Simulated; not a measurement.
Task: Excited configurations of Hs II: one electron is placed in a higher orbital outside [Rn] 5f14 6d5 7s1. The ground configuration is [Rn] 5f14 6d5 7s2. Method: Dirac Kohn-Sham, PBE, spin-unpolarised, spherical densities, finite nucleus; open shells are shared between the two j in proportion to 2j + 1; Fermi nuclear charge, rms radius 5.97 fm (estimated from 0.836 A^(1/3) + 0.57 fm); computed with a radial shooting solver on a logarithmic mesh with Libxc functionals. Excitation = E - E(ground); binding = E(ion) - E, where the ion is the core of charge +2; n* = 2/sqrt(2 binding) in atomic units, and the quantum defect is n - n*. Eigenvalue and <r> are those of j = l + 1/2.

| outer orbital | excitation (eV) | binding (eV) | n* | quantum defect | eigenvalue (eV) | <r> (bohr) |
|---|---|---|---|---|---|---|
| 6f | 16.022 | 3.669 | 3.851 | 2.149 | -2.501 | 8.046 |
| 7d | 14.261 | 5.430 | 3.166 | 3.834 | -3.869 | 6.468 |
| 7f | 17.148 | 2.543 | 4.627 | 2.373 | -1.877 | 13.59 |

Estimate the row for 7p.

Result: excitation (eV) 8.258; binding (eV) 11.433; n* 2.182; quantum defect 4.818; eigenvalue (eV) -7.505; <r> (bohr) 3.886. The Delta-SCF ionisation energy is 19.691 eV (NIST Atomic Spectra Database: 18.2 eV, semi-empirical). Self-interaction in the functional shifts the binding energies and quantum defects, so they are the method's values and not measured ones. Spin polarisation and multiplet splitting are left out, so open shells lie too high by an amount that depends on their filling. Sharing an open shell by 2j + 1 raises it above the true ground level by a part of the spin-orbit splitting, which enters the differences from NIST.

Beside tabulated values, note that spin-unpolarised runs miss the spin-polarisation part of the exchange energy of open shells.

Cost: 6 timed runs behind this took 0.19 to 0.24 s of wall time each (median 0.21 s), on one thread (processor not recorded).
